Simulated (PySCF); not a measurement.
B(F)3(OMe2) (C₂H₆BF₃O), SMILES COC.FB(F)F (of its parts, which are bonded in the computed structure), neutral, multiplicity 1. Atoms are numbered in the order given.

```xyz
13

B     -0.8664     0.0263     0.0000
F     -0.8314     1.3931     0.0000
F     -1.2845    -0.5542     1.1586
F     -1.2845    -0.5542    -1.1586
C      1.5185    -0.0077     1.2054
O      0.8309    -0.3821     0.0000
C      1.5185    -0.0077    -1.2054
H      1.6402     1.0947     1.2558
H      0.8872    -0.3578     2.0394
H      2.5062    -0.5091     1.2285
H      2.5062    -0.5091    -1.2285
H      1.6402     1.0947    -1.2558
H      0.8872    -0.3578    -2.0394
```
Charge 0, spin multiplicity 1.

Geometry: PBE-D3(BJ)/def2-SVP. The isomer is the one that the SMILES or the coordinates give; other isomers of the formula were not compared.

Computed with HF/pcSseg-1 (PySCF).

GIAO shieldings, no solvent; atoms alike by connectivity are averaged. δ = σ(ref) − σ: ¹¹B against BF3 (σ = 102.7 ppm); ¹⁹F against CFCl3 (σ = 238.5 ppm); ¹³C against TMS (σ = 192.6 ppm); ¹⁷O against H2O (σ = 333.0 ppm); ¹H against TMS (σ = 31.99 ppm), references at their B3LYP-D3(BJ)/def2-TZVP geometries, non-relativistic.

```csv
nucleus,atoms,count,δ (ppm)
¹¹B,B1,1,-11.1
¹⁹F,"F2, F3, F4",3,-127.3
¹³C,"C5, C7",2,59.8
¹⁷O,O6,1,11.8
¹H,"H8, H9, H10, H11, H12, H13",6,4.11
```
